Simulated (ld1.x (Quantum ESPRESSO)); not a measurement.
## Th: one change to a TM potential, before and after

thorium (Th), norm-conserving Troullier–Martins (Kleinman–Bylander form), made with ld1.x (Quantum ESPRESSO) 7.5 (PW91, scalar-relativistic). Core [Rn], reference 5f0 6d2 7s1 7p0 (charge +1). Waves: 7s (bound): rc 2.70 bohr; 6d (bound): rc 3.45 bohr; 5f (bound, empty): rc 1.30 bohr; 7p (bound, empty): rc 4.20 bohr. Local part: the p channel. Core correction: Bessel-smoothed model core inside 0.60 bohr.

Change: core correction Bessel-smoothed model core inside 1.52 bohr.

Cutoffs: the cutoffs (Ry, on a coarse ladder) from which the occupation-weighted sum of valence levels, in a spherical-Bessel basis at the reference potential, stays within 10 and 1 mRy of its value at 400 Ry; they do not see the model core or the augmentation charge, which bear on the density cutoff. Errors are all-electron minus pseudo energies relative to the spin-unpolarised reference configuration.

Question: How do hardness, ghosts and transferability respond?

Answer: The potential gets neither clearly harder nor softer (10 Ry and 21 Ry → 10 Ry and 21 Ry); the errors of the 7 common tests hardly move; neither file shows a bound ghost at the reference potential, the only one tested. A wider model core is smoother and lowers the density cutoff, which this test does not measure.

```tsv
quantity	base	changed
cutoff, loose	10 Ry	10 Ry
cutoff, tight	21 Ry	21 Ry
bound ghosts	none	none
error for 5f0 6d2 7s2 7p0, meV [ΔE -6.94 eV]	-5.9	-5.9
error for 5f0 6d2 7s0 7p0, meV [ΔE 12.23 eV]	-42	-42
error for 5f0 6d1 7s0 7p0, meV [ΔE 31.09 eV]	-310	-309
error for 5f1 6d2 7s0 7p0, meV [ΔE 1.06 eV]	-776	-764
error for 5f1 6d1 7s2 7p0, meV [ΔE -6.76 eV]	-554	-540
error for 5f0 6d2 7s0 7p2, meV [ΔE -0.20 eV]	-34	-34
error for 5f0 6d2 7s1.5 7p0, meV [ΔE -4.10 eV]	-1.8	-1.7
s: phases at 4.57 bohr within 0.05 rad from the reference energy up to (Ry; the scan ends near 5)	0.1	0.1
p: phases at 4.57 bohr within 0.05 rad from the reference energy up to (Ry; the scan ends near 5)	0.6	0.6
d: phases at 4.57 bohr within 0.05 rad from the reference energy up to (Ry; the scan ends near 5)	-0.1	-0.1
f: phases at 4.57 bohr within 0.05 rad from the reference energy up to (Ry; the scan ends near 5)	-0.3	-0.3
```

Base: The cutoffs count occupied waves only; the empty 5f level needs 100 Ry at the loose tolerance. These tests converged, but a pseudo level misses the all-electron one widely, so the file describes the atom poorly there or has found another state: 5f1 6d2 7s0 7p0: 5f by 1.4 eV; 5f1 6d1 7s2 7p0: 5f by 1.0 eV. Changed file: The cutoffs count occupied waves only; the empty 5f level needs 100 Ry at the loose tolerance. These tests converged, but a pseudo level misses the all-electron one widely, so the file describes the atom poorly there or has found another state: 5f1 6d2 7s0 7p0: 5f by 1.4 eV; 5f1 6d1 7s2 7p0: 5f by 1.0 eV.

Run times: two timed runs behind this needed 2.4 s of wall time each, on one thread (processor not recorded).
